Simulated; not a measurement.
C2H8O2Si⁺, that is Si(OMe)2H2 with one electron fewer. Charge 1, multiplicity 2. Geometry PBE0-D4/def2-SVP, that of the neutral singlet; atoms count from 1.

Cartesian coordinates in Å:
```
Si -0.373 0.402 -1.055
O 1.188 0.547 -0.517
C 2.063 -0.530 -0.319
H 2.086 -1.214 -1.189
H 1.787 -1.124 0.571
H 3.081 -0.139 -0.167
O -1.358 -0.364 0.037
C -1.721 0.163 1.283
H -2.077 1.208 1.207
H -0.880 0.143 1.998
H -2.540 -0.443 1.702
H -0.428 -0.449 -2.275
H -0.828 1.801 -1.277
```

**Question.** Estimate the Mulliken populations from the PBE0/def2-TZVP orbitals of the program.

**Answer.** 
| atom | charge (e) | spin (α − β) |
| --- | --- | --- |
| Si1 | 0.42 | -0.04 |
| O2 | -0.14 | 0.40 |
| C3 | -0.24 | 0.01 |
| H4 | 0.19 | 0.02 |
| H5 | 0.20 | 0.07 |
| H6 | 0.21 | 0.01 |
| O7 | -0.14 | 0.40 |
| C8 | -0.24 | 0.01 |
| H9 | 0.19 | 0.02 |
| H10 | 0.20 | 0.07 |
| H11 | 0.21 | 0.02 |
| H12 | 0.06 | 0.01 |
| H13 | 0.06 | 0.01 |
Mulliken values depend strongly on the basis.

**Question.** Where does the spin sit?

**Answer.** Summed by element: Si -0.04, O 0.79, C 0.02, H 0.23, of 1 unpaired in all. Largest on single atoms: O2 0.40, O7 0.40, H5 0.07.

**Question.** And the Mayer bond orders between heavy atoms (over 0.3)?

**Answer.** Si1–O2 1.07 (1.66 Å); Si1–O7 1.07 (1.66 Å); O2–C3 0.96 (1.40 Å); O7–C8 0.96 (1.40 Å).
